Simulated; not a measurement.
A geometry optimisation was started from the structure below. Cl2H4OSi2 (intended: SMILES Cl[SiH2]O[SiH2]Cl), torsions set: Cl1-Si2-O3-Si4 = 60 deg, Si2-O3-Si4-Cl5 = 120 deg.

```xyz
9

Cl     2.3472     0.6823    -0.0532
Si     0.3707     1.3705    -0.0863
O     -0.6031     0.2464    -0.9528
Si    -0.4815    -1.2523    -0.1130
Cl    -2.3757    -1.8713     0.5380
H     -0.1064     1.4994     1.3002
H      0.3396     2.6848    -0.7481
H      0.1331    -2.2964    -0.9510
H      0.3761    -1.0634     1.0661
```
Charge 0, spin multiplicity 1.

Q: What does the optimisation end at, by PBE0/def2-TZVP, restricted?

A: After 49 energy evaluations the energy has fallen by 12.6 kcal/mol and the intended bonds are there. The end point (C2): very flat minimum (lowest mode 18 cm⁻¹; its symmetry is not resolved). The set torsions now read 50, 50°.

Final geometry:
```xyz
9

Cl     2.0248     1.4214     1.1108
Si     0.4053     1.5101    -0.1422
O     -0.0509     0.0099    -0.5766
Si    -0.4287    -1.5056    -0.1206
Cl    -1.8010    -1.4645     1.4012
H     -0.6873     2.1867     0.5853
H      0.8103     2.2339    -1.3625
H     -1.0454    -2.1878    -1.2743
H      0.7728    -2.2042     0.3788
```

Bonds are judged by distance (1.2 times the sum of covalent radii, 1.32 for bridging hydrogen, 1.5 where pieces are held stiffly; atoms across a flat four-ring of two O, N, S or halogen bridges, and doubly bridged s-block atoms, are not joined).
